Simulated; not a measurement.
Reactions of `[SiH3][NH][AlH][Cl]`.

Program: an electronic-structure code. Geometries: PBE0-D4/def2-TZVP. ΔE: electronic, gas phase. CBS: MP2 limit from def2 TZ/QZ plus the TZ coupled-cluster correction, frozen cores. This one scheme is used for every species. DFT in def2-TZVPP. def2 core potentials past Kr. For Se, Sn outer-core shells are correlated without core-valence functions, which leaves a few kJ/mol of doubt a bond. Scalar relativity is left out up to krypton. One conformer a species, not always the lowest. Close contacts that the SMILES don't draw, and that count in the energies: Al···F 2.02 Å in `FC[SiH2][AlH][Cl]`.

| reaction | ωB97X-V (kJ/mol) | B2PLYP (kJ/mol) |
| --- | --- | --- |
| `[SiH3][NH][AlH][Cl]` + H₂ → `[AlH2][Cl]` + `N[SiH3]` | 85 | 86 |
| `[SiH3][NH][AlH][Cl]` + `B[SiH2]C` → `B[SiH2]C[SiH3]` + `[NH2][AlH][Cl]` | 47 | 50 |
| `[SiH3][NH][AlH][Cl]` + H₂ → `[AlH2][NH][SiH3]` + HCl | 146 | 146 |
| `[SiH3][NH][AlH][Cl]` + `[OH][AlH][SiH3]` → `[SiH3][O][AlH][SiH3]` + `[NH2][AlH][Cl]` | -57 | -60 |
| `[SiH3][NH][AlH][Cl]` → `[NH2][AlH][Cl]` + `[SiH2]` | 295 | 282 |
| `[SiH3][NH][AlH][Cl]` + `FC[SiH2][SnH3]` → `FC[SiH2][AlH][Cl]` + `[SiH3][NH][SnH3]` | 100 | 108 |
| `[SiH3][NH][AlH][Cl]` + H–F → `[F][AlH][NH][SiH3]` + HCl | -23 | -28 |
| `[SiH3][NH][AlH][Cl]` + `F[SiH3]` → `F[SiH2][AlH][NH][SiH3]` + HCl | 174 | 181 |
| `[SiH3][NH][AlH][Cl]` + CH₃OH → `C[O][AlH][Cl]` + `N[SiH3]` | -35 | -38 |
| `[SiH3][NH][AlH][Cl]` + H₂Se → `[SiH3][NH][AlH][SeH]` + HCl | 46 | 47 |

Q: Give the CCSD(T)/CBS values in the same order. (An estimate is asked.)

A: Computed: 92, 48, 150, -56, 287, 101, -20, 176, -32, 41 kJ/mol.

Largest T1 diagnostic: 0.014, for `[SiH2]`.

Wall times of runs on species here (2 to 13 atoms): PBE0-D4/def2-TZVPP single point (23 runs), 0.05 to 5.5 s each; wB97X-V/def2-TZVPP single point (23 runs), 0.15 to 15 s each; PBE0-D4/def2-TZVP vibrational analysis (17 runs), 0.15 s to 3.2 min each; CCSD(T)/def2-TZVPP single point (23 runs), 0.1 s to 3.2 min each. They ran on 2 to 4 threads of various AMD EPYC, Arm Neoverse and Intel Xeon processors (where recorded). Some hosts were shared, so the times are rough. The program was a development build.
